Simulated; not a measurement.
The francium ion Fr4+, configuration [Xe] 4f14 5d10 6s1.5 6p3 6d0.5 (fractional occupations, a model configuration). All-electron calculation, scalar-relativistic Kohn-Sham, RPBE, spin-unpolarised, spherical densities, finite nucleus; Fermi nuclear charge, rms radius 5.6951 fm. Program: a radial shooting solver on a logarithmic mesh with Libxc functionals.

Unscreened Slater integrals over Kohn-Sham orbitals (cm^-1). Empty in this configuration: 5f.

| integral | value |
|---|---|
| F0(6d,6d) | 72917 |
| F2(6d,6d) | 39843 |
| F4(6d,6d) | 27184 |
| F0(6d,6p) | 82172 |
| F2(6d,6p) | 40842 |
| G1(6d,6p) | 44074 |
| G3(6d,6p) | 28224 |
| F0(6d,6s) | 85709 |
| G2(6d,6s) | 22705 |
| F0(6d,5d) | 91844 |
| F2(6d,5d) | 22948 |
| F4(6d,5d) | 10395 |
| G0(6d,5d) | 4678.2 |
| G2(6d,5d) | 6164.7 |
| G4(6d,5d) | 5255.6 |
| F0(6d,5f) | 83412 |
| F2(6d,5f) | 35928 |
| F4(6d,5f) | 21623 |
| G1(6d,5f) | 28431 |
| G3(6d,5f) | 20624 |
| G5(6d,5f) | 15397 |
| F0(6p,6p) | 98974 |
| F2(6p,6p) | 54697 |
| F0(6p,6s) | 106790 |
| G1(6p,6s) | 68014 |
| F0(6p,5d) | 119570 |
| F2(6p,5d) | 41323 |
| G1(6p,5d) | 13651 |
| G3(6p,5d) | 12702 |
| F0(6p,5f) | 102430 |
| F2(6p,5f) | 51187 |
| G2(6p,5f) | 41740 |
| G4(6p,5f) | 29753 |
| F0(6s,6s) | 117970 |
| F0(6s,5d) | 138160 |
| G2(6s,5d) | 26084 |
| F0(6s,5f) | 112750 |
| G3(6s,5f) | 41281 |
| F0(5d,5d) | 192930 |
| F2(5d,5d) | 102360 |
| F4(5d,5d) | 69358 |
| F0(5d,5f) | 133680 |
| F2(5d,5f) | 56648 |
| F4(5d,5f) | 34433 |
| G1(5d,5f) | 61480 |
| G3(5d,5f) | 37432 |
| G5(5d,5f) | 26470 |
| F0(5f,5f) | 108520 |
| F2(5f,5f) | 53810 |
| F4(5f,5f) | 34651 |
| F6(5f,5f) | 25220 |

Derived for the open shells (J is the average intra-shell exchange parameter used in DFT+U). 6p: J = F2/5 = 10940 cm^-1. 6d: Racah B = F2/49 - 5 F4/441 = 504.9 cm^-1, C = 35 F4/441 = 2157 cm^-1, C/B = 4.27, F4/F2 = 0.682, J = (F2 + F4)/14 = 4788 cm^-1.

The run behind this took 0.16 s (wall time) on one thread (processor not recorded).
